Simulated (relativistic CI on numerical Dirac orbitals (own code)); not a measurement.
# Inner-shell lines of Hs⁸⁵⁺

Method of calculation: Dirac-Coulomb-Breit CI, KLI orbitals optimised for each configuration, model QED (radiative potential, 1s self-energy scaled to tabulated hydrogen-like ionisation energies), unscaled Slater integrals (own radial code, finite nucleus).

CI space (outside the closed core 2s2 2p6 3s2 3p6): 1s2 3d5, 1s 3d5 4p. Levels of other configurations are missing.

The table holds the strongest lines. The upper levels have an inner-shell vacancy. Auger decay, open to those above the ionisation limit, is not computed, and radiative decays to configurations outside the model are missing too. Absolute energies can be off by a few tenths of a per cent, so close lines can change order. LS names give the leading component, which can be well under half, for lower levels too. Brackets number the levels in order of energy.

```
  E (eV)                     Upper                 Lower   A (s⁻¹)  gA (s⁻¹)
172515.5   1s 3d5 4p 4H°_13/2 [45]   1s2 3d5 2H_11/2 [3]  3.22e+15  4.50e+16
172531.2   1s 3d5 4p 2K°_15/2 [81]  1s2 3d5 2I_13/2 [15]  3.22e+15  5.16e+16
172552.3  1s 3d5 4p 2I°_13/2 [155]  1s2 3d5 2H_11/2 [29]  3.23e+15  4.52e+16
173407.8   1s 3d5 4p 2F°_7/2 [123]    1s2 3d5 2D_5/2 [1]  7.51e+15  6.01e+16
173416.8   1s 3d5 4p 2G°_9/2 [174]   1s2 3d5 2H_11/2 [3]  4.21e+15  4.21e+16
173421.2   1s 3d5 4p 6P°_7/2 [162]    1s2 3d5 6S_5/2 [2]  7.39e+15  5.91e+16
173423.2   1s 3d5 4p 4P°_5/2 [163]    1s2 3d5 6S_5/2 [2]  7.00e+15  4.20e+16
173426.4   1s 3d5 4p 2G°_9/2 [234]    1s2 3d5 2G_7/2 [8]  6.81e+15  6.81e+16
173426.5   1s 3d5 4p 2F°_7/2 [226]    1s2 3d5 2D_5/2 [7]  5.33e+15  4.27e+16
173426.8   1s 3d5 4p 2G°_9/2 [212]    1s2 3d5 2G_9/2 [6]  5.72e+15  5.72e+16
173427.9  1s 3d5 4p 2I°_13/2 [194]   1s2 3d5 2H_11/2 [3]  5.49e+15  7.68e+16
173428.0  1s 3d5 4p 2H°_11/2 [217]    1s2 3d5 2G_9/2 [6]  5.66e+15  6.80e+16
173429.5  1s 3d5 4p 2H°_11/2 [197]   1s2 3d5 2H_11/2 [3]  4.81e+15  5.77e+16
173434.0  1s 3d5 4p 2H°_11/2 [272]  1s2 3d5 2I_13/2 [15]  4.65e+15  5.57e+16
173437.7   1s 3d5 4p 6P°_7/2 [258]   1s2 3d5 6S_5/2 [11]  7.66e+15  6.13e+16
173442.9  1s 3d5 4p 4G°_11/2 [277]  1s2 3d5 4G_11/2 [12]  3.74e+15  4.49e+16
173442.9  1s 3d5 4p 4G°_11/2 [325]   1s2 3d5 2H_9/2 [19]  5.53e+15  6.63e+16
173443.2  1s 3d5 4p 4H°_11/2 [285]   1s2 3d5 4G_9/2 [14]  5.90e+15  7.08e+16
173443.5   1s 3d5 4p 2F°_7/2 [377]   1s2 3d5 2D_5/2 [27]  7.45e+15  5.96e+16
173444.4  1s 3d5 4p 4H°_13/2 [279]  1s2 3d5 4G_11/2 [12]  6.23e+15  8.72e+16
173444.4  1s 3d5 4p 2H°_11/2 [362]   1s2 3d5 2G_9/2 [25]  6.82e+15  8.18e+16
173444.5   1s 3d5 4p 4F°_9/2 [329]   1s2 3d5 2H_9/2 [19]  5.08e+15  5.08e+16
173445.6   1s 3d5 4p 2H°_9/2 [355]   1s2 3d5 2G_7/2 [23]  6.40e+15  6.40e+16
173445.7  1s 3d5 4p 2K°_15/2 [290]  1s2 3d5 2I_13/2 [15]  6.57e+15  1.05e+17
173445.9   1s 3d5 4p 2G°_9/2 [364]   1s2 3d5 2G_9/2 [25]  5.35e+15  5.35e+16
173446.2  1s 3d5 4p 2I°_13/2 [292]  1s2 3d5 2I_13/2 [15]  4.32e+15  6.05e+16
173446.7   1s 3d5 4p 2H°_9/2 [339]   1s2 3d5 2G_7/2 [20]  6.11e+15  6.11e+16
173455.7   1s 3d5 4p 4D°_7/2 [387]   1s2 3d5 4P_5/2 [28]  7.83e+15  6.26e+16
173455.9   1s 3d5 4p 4G°_9/2 [399]   1s2 3d5 2F_7/2 [30]  6.70e+15  6.70e+16
173459.3  1s 3d5 4p 2H°_11/2 [402]  1s2 3d5 2H_11/2 [29]  4.32e+15  5.18e+16
173459.7  1s 3d5 4p 2H°_11/2 [418]   1s2 3d5 2G_9/2 [32]  4.74e+15  5.69e+16
173462.3  1s 3d5 4p 2I°_13/2 [406]  1s2 3d5 2H_11/2 [29]  6.44e+15  9.02e+16
173464.4   1s 3d5 4p 2G°_9/2 [424]   1s2 3d5 2G_9/2 [32]  5.22e+15  5.22e+16
173465.5   1s 3d5 4p 2H°_9/2 [437]   1s2 3d5 2G_7/2 [34]  6.31e+15  6.31e+16
173474.1   1s 3d5 4p 2F°_7/2 [452]   1s2 3d5 2D_5/2 [37]  7.41e+15  5.93e+16
```

Time and hardware: the calculation behind this needed 0.92 s of wall time on one thread (processor not recorded).
